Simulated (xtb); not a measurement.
xtb input (GFN2-xTB):

```bash
xtb mol.xyz --gfn 2 --sp --chrg 0 --uhf 1
```
mol.xyz:
```
2

Zn    -0.00000000    -0.00000000    -1.62891379
I      0.00000000     0.00000000     0.92202668
```

Output:

```
-----------------------------------------------------------
     |                   =====================                   |
     |                           x T B                           |
     |                   =====================                   |
     |                         S. Grimme                         |
     |          Mulliken Center for Theoretical Chemistry        |
     |                    University of Bonn                     |
      -----------------------------------------------------------

   xtb is free software: you can redistribute it and/or modify it under
   the terms of the GNU Lesser General Public License as published by
   the Free Software Foundation, either version 3 of the License, or
   (at your option) any later version.

   xtb is distributed in the hope that it will be useful,
   but WITHOUT ANY WARRANTY; without even the implied warranty of
   MERCHANTABILITY or FITNESS FOR A PARTICULAR PURPOSE.  See the
   GNU Lesser General Public License for more details.

   Cite this work as:
   * C. Bannwarth, E. Caldeweyher, S. Ehlert, A. Hansen, P. Pracht,
     J. Seibert, S. Spicher, S. Grimme, WIREs Comput. Mol. Sci., 2020, 11,
     e01493. DOI: 10.1002/wcms.1493

   for GFN2-xTB:
   * C. Bannwarth, S. Ehlert and S. Grimme., J. Chem. Theory Comput., 2019,
     15, 1652-1671. DOI: 10.1021/acs.jctc.8b01176
   for GFN1-xTB:
   * S. Grimme, C. Bannwarth, P. Shushkov, J. Chem. Theory Comput., 2017,
     13, 1989-2009. DOI: 10.1021/acs.jctc.7b00118
   for GFN0-xTB:
   * P. Pracht, E. Caldeweyher, S. Ehlert, S. Grimme, ChemRxiv, 2019, preprint.
     DOI: 10.26434/chemrxiv.8326202.v1
   for GFN-FF:
   * S. Spicher and S. Grimme, Angew. Chem. Int. Ed., 2020, 59, 15665-15673.
     DOI: 10.1002/anie.202004239

   for ALPB and GBSA implicit solvation:
   * S. Ehlert, M. Stahn, S. Spicher, S. Grimme, J. Chem. Theory Comput.,
     2021, 17, 4250-4261. DOI: 10.1021/acs.jctc.1c00471

   for ddCOSMO and CPCM-X implicit solvation:
   * M. Stahn, S. Ehlert, S. Grimme, J. Phys. Chem. A,
     2023, XX, XXXX-XXXX. DOI: 10.1021/acs.jpca.3c04382

   for DFT-D4:
   * E. Caldeweyher, C. Bannwarth and S. Grimme, J. Chem. Phys., 2017,
     147, 034112. DOI: 10.1063/1.4993215
   * E. Caldeweyher, S. Ehlert, A. Hansen, H. Neugebauer, S. Spicher,
     C. Bannwarth and S. Grimme, J. Chem. Phys., 2019, 150, 154122.
     DOI: 10.1063/1.5090222
   * E. Caldeweyher, J.-M. Mewes, S. Ehlert and S. Grimme, Phys. Chem. Chem. Phys.
     2020, 22, 8499-8512. DOI: 10.1039/D0CP00502A

   for sTDA-xTB:
   * S. Grimme and C. Bannwarth, J. Chem. Phys., 2016, 145, 054103.
     DOI: 10.1063/1.4959605

   in the mass-spec context:
   * V. Asgeirsson, C. Bauer and S. Grimme, Chem. Sci., 2017, 8, 4879.
     DOI: 10.1039/c7sc00601b
   * J. Koopman and S. Grimme, ACS Omega 2019, 4, 12, 15120-15133.
     DOI: 10.1021/acsomega.9b02011

   for metadynamics refer to:
   * S. Grimme, J. Chem. Theory Comput., 2019, 155, 2847-2862
     DOI: 10.1021/acs.jctc.9b00143

   for SPH calculations refer to:
   * S. Spicher and S. Grimme, J. Chem. Theory Comput., 2021, 17, 1701-1714
     DOI: 10.1021/acs.jctc.0c01306

   for ONIOM refer to:
   * C. Plett, A. Katbashev, S. Ehlert, S. Grimme, M. Bursch,
     Phys. Chem. Chem. Phys., 2023, 25, 17860-17868. DOI: 10.1039/D3CP02178E

   for DIPRO refer to:
   * J. Kohn, N. Gildemeister, S. Grimme, D. Fazzi, A. Hansen,
     J. Chem. Phys., 2023, just accepted.

   for PTB refer to:
   * S. Grimme, M. Mueller, A. Hansen, J. Chem. Phys., 2023, 158, 124111.
     DOI: 10.1063/5.0137838

   with help from (in alphabetical order)
   P. Atkinson, C. Bannwarth, F. Bohle, G. Brandenburg, E. Caldeweyher
   M. Checinski, S. Dohm, S. Ehlert, S. Ehrlich, I. Gerasimov, C. Hölzer
   A. Katbashev, J. Kohn, J. Koopman, C. Lavigne, S. Lehtola, F. März, M. Müller,
   F. Musil, H. Neugebauer, J. Pisarek, C. Plett, P. Pracht, F. Pultar,
   J. Seibert, P. Shushkov, S. Spicher, M. Stahn, M. Steiner, T. Strunk,
   J. Stückrath, T. Rose, and J. Unsleber

   ID    Z sym.   atoms
    1   30 Zn     1
    2   53 I      2

           -------------------------------------------------
          |                Calculation Setup                |
           -------------------------------------------------

           -------------------------------------------------
          |                 G F N 2 - x T B                 |
           -------------------------------------------------

        Reference                      10.1021/acs.jctc.8b01176
      * Hamiltonian:
        H0-scaling (s, p, d)           1.850000    2.230000    2.230000
        zeta-weighting                 0.500000
      * Dispersion:
        s8                             2.700000
        a1                             0.520000
        a2                             5.000000
        s9                             5.000000
      * Repulsion:
        kExp                           1.500000    1.000000
        rExp                           1.000000
      * Coulomb:
        alpha                          2.000000
        third order                    shell-resolved
        anisotropic                    true
        a3                             3.000000
        a5                             4.000000
        cn-shift                       1.200000
        cn-exp                         4.000000
        max-rad                        5.000000

          ...................................................
          :                      SETUP                      :
          :.................................................:
          :  # basis functions                  14          :
          :  # atomic orbitals                  13          :
          :  # shells                            5          :
          :  # electrons                         9          :
          :  max. iterations                   250          :
          :  Hamiltonian                  GFN2-xTB          :
          :  restarted?                      false          :
          :  GBSA solvation                  false          :
          :  PC potential                    false          :
          :  electronic temp.          300.0000000     K    :
          :  accuracy                    1.0000000          :
          :  -> integral cutoff          0.2500000E+02      :
          :  -> integral neglect         0.1000000E-07      :
          :  -> SCF convergence          0.1000000E-05 Eh   :
          :  -> wf. convergence          0.1000000E-03 e    :
          :  Broyden damping             0.4000000          :
          :  net charge                          0          :
          :  unpaired electrons                  1          :
          ...................................................

 iter      E             dE          RMSdq      gap      omega  full diag
   1     -4.1808480 -0.418085E+01  0.312E+01    5.06       0.0  T
   2     -4.2329518 -0.521038E-01  0.126E+01    6.23       1.0  T
   3     -4.3763337 -0.143382E+00  0.110E+01    6.45       1.0  T
   4     -4.3731649  0.316883E-02  0.733E+00    6.57       1.0  T
   5     -4.3826625 -0.949767E-02  0.283E+00    6.79       1.0  T
   6     -4.3857770 -0.311449E-02  0.190E+00    6.78       1.0  T
   7     -4.3871218 -0.134474E-02  0.420E-01    6.72       1.0  T
   8     -4.3869238  0.197965E-03  0.614E-01    6.72       1.0  T
   9     -4.3871219 -0.198067E-03  0.724E-02    6.74       1.0  T
  10     -4.3871229 -0.106137E-05  0.533E-02    6.74       1.3  T
  11     -4.3871246 -0.168960E-05  0.175E-03    6.74      40.5  T
  12     -4.3871246  0.455896E-09  0.167E-03    6.74      42.2  T
  13     -4.3871246 -0.552624E-09  0.620E-05    6.74    1141.1  T
  14     -4.3871246 -0.249489E-11  0.737E-06    6.74    9591.5  T

   *** convergence criteria satisfied after 14 iterations ***

         #    Occupation            Energy/Eh            Energy/eV
      -------------------------------------------------------------
         1        2.0000           -0.7280224             -19.8105
         2        2.0000           -0.4679760             -12.7343
         3        2.0000           -0.4144131             -11.2768
         4        2.0000           -0.4144131             -11.2768
         5        1.0000           -0.3533127              -9.6141 (HOMO)
         6                         -0.1057651              -2.8780 (LUMO)
         7                         -0.1057651              -2.8780
         8                          0.0398040               1.0831
         9                          0.0398040               1.0831
        10                          0.0514829               1.4009
       ...                                ...                  ...
        13                          0.6335770              17.2405
      -------------------------------------------------------------
                  HL-Gap            0.2475476 Eh            6.7361 eV
             Fermi-level           -0.3065451 Eh           -8.3415 eV

 SCC (total)                   0 d,  0 h,  0 min,  0.004 sec
 SCC setup                      ...        0 min,  0.000 sec (  4.031%)
 Dispersion                     ...        0 min,  0.000 sec (  1.024%)
 classical contributions        ...        0 min,  0.000 sec (  0.617%)
 integral evaluation            ...        0 min,  0.000 sec ( 13.604%)
 iterations                     ...        0 min,  0.002 sec ( 65.495%)
 molecular gradient             ...        0 min,  0.000 sec ( 11.932%)
 printout                       ...        0 min,  0.000 sec (  2.815%)

         :::::::::::::::::::::::::::::::::::::::::::::::::::::
         ::                     SUMMARY                     ::
         :::::::::::::::::::::::::::::::::::::::::::::::::::::
         :: total energy              -4.384191142829 Eh    ::
         :: gradient norm              0.012136541953 Eh/a0 ::
         :: HOMO-LUMO gap              6.736112988439 eV    ::
         ::.................................................::
         :: SCC energy                -4.387124611055 Eh    ::
         :: -> isotropic ES            0.024635895370 Eh    ::
         :: -> anisotropic ES          0.001927250995 Eh    ::
         :: -> anisotropic XC         -0.005829655053 Eh    ::
         :: -> dispersion             -0.001198740679 Eh    ::
         :: repulsion energy           0.002933468226 Eh    ::
         :: add. restraining           0.000000000000 Eh    ::
         :: total charge               0.000000000000 e     ::
         :::::::::::::::::::::::::::::::::::::::::::::::::::::

           -------------------------------------------------
          |                Property Printout                |
           -------------------------------------------------

    * Orbital Energies and Occupations

         #    Occupation            Energy/Eh            Energy/eV
      -------------------------------------------------------------
         1        2.0000           -0.7280224             -19.8105
         2        2.0000           -0.4679760             -12.7343
         3        2.0000           -0.4144131             -11.2768
         4        2.0000           -0.4144131             -11.2768
         5        1.0000           -0.3533127              -9.6141 (HOMO)
         6                         -0.1057651              -2.8780 (LUMO)
         7                         -0.1057651              -2.8780
         8                          0.0398040               1.0831
         9                          0.0398040               1.0831
        10                          0.0514829               1.4009
        11                          0.0515476               1.4027
        12                          0.0515476               1.4027
        13                          0.6335770              17.2405
      -------------------------------------------------------------
Note: The following floating-point exceptions are signalling: IEEE_DENORMAL
normal termination of xtb
                  HL-Gap            0.2475476 Eh            6.7361 eV
             Fermi-level           -0.3065451 Eh           -8.3415 eV

     #   Z          covCN         q      C6AA      α(0)
     1  30 Zn       0.828     0.212   270.984    38.472
     2  53 I        0.828    -0.212   387.515    33.983

 Mol. C6AA /au·bohr⁶  :       1283.397290
 Mol. C8AA /au·bohr⁸  :     109606.603944
 Mol. α(0) /au        :         72.454955

Wiberg/Mayer (AO) data.
largest (>0.10) Wiberg bond orders for each atom

 ---------------------------------------------------------------------------
     #   Z sym  total        # sym  WBO       # sym  WBO       # sym  WBO
 ---------------------------------------------------------------------------
     1  30 Zn   1.088 --     2 I    1.088
     2  53 I    1.088 --     1 Zn   1.088
 ---------------------------------------------------------------------------

Topologies differ in total number of bonds
Writing topology from bond orders to xtbtopo.mol

molecular dipole:
                 x           y           z       tot (Debye)
 q only:        0.000       0.000      -1.021
   full:        0.000       0.000      -2.076       5.278
molecular quadrupole (traceless):
                xx          xy          yy          xz          yz          zz
 q only:       -0.682       0.000      -0.682       0.000       0.000       1.364
  q+dip:        1.261       0.000       1.261      -0.000       0.000      -2.521
   full:        1.685      -0.000       1.685      -0.000       0.000      -3.371

           -------------------------------------------------
          | TOTAL ENERGY               -4.384191142829 Eh   |
          | GRADIENT NORM               0.012136541953 Eh/α |
          | HOMO-LUMO GAP               6.736112988439 eV   |
           -------------------------------------------------

------------------------------------------------------------------------
------------------------------------------------------------------------
 total:
 SCF:
```
